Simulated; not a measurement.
# Ligand exchange: Zr(CH3)4 + C2H6O → Zr(CH3)3(OH) + C3H8

Species: Zr(CH3)4, singlet; C2H6O (ethanol) `CCO`, singlet; Zr(CH3)3(OH), singlet; C3H8 (propane) `CCC`, singlet. The partners trade CH3 for OH: Zr–CH3 and C–OH bonds give way to Zr–OH and C–CH3.

Shapes, held fixed at every level: PBE0-D4/def2-TZVP. Flexible molecules stand in one conformer, not always the lowest. Programs: an electronic-structure code. Electronic energies: no zero-point or thermal term.

Task: Estimate ΔE of this reaction.

Result: The highest level, CCSD(T)/def2-TZVPP, gives ΔE = -231.2 kJ/mol; the levels span -254.1 to -218.9. The column of differences is taken from that level and isn't an error. No measured value is set beside it here. For atoms past krypton def2 sets carry core potentials with scalar relativity. Outer-core shells of Zr are correlated, in sets that cover them unevenly.

| level | kind | ΔE (kJ/mol) | less CCSD(T)/def2-TZVPP |
| --- | --- | --- | --- |
| HF/def2-TZVPP | Hartree–Fock | -236.5 | -5.3 |
| PBE-D4/def2-TZVPP | GGA | -218.9 | +12.3 |
| BHLYP-D4/def2-TZVPP | global hybrid | -231.4 | -0.2 |
| wB97M-V/def2-TZVPP | range-separated hybrid | -230.9 | +0.3 |
| MP2/def2-TZVPP | perturbation theory | -239.0 | -7.8 |
| CCSD(T)/def2-SVP | coupled cluster or CI | -254.1 | -22.9 |
| CCSD/def2-SVP | coupled cluster or CI | -253.3 | -22.1 |
| CCSD(T)/def2-TZVPP | coupled cluster or CI | -231.2 | 0.0 |

Timing: 22 timed runs behind this (inputs of 9 to 17 atoms) needed 2 s to 1.7 min of wall time each (median 6 s), on 2 threads of AMD EPYC 7R13 (where recorded), plus one NVIDIA H100 GPU for 10 of the runs. Some hosts and some GPUs were shared, and the program was a development build.
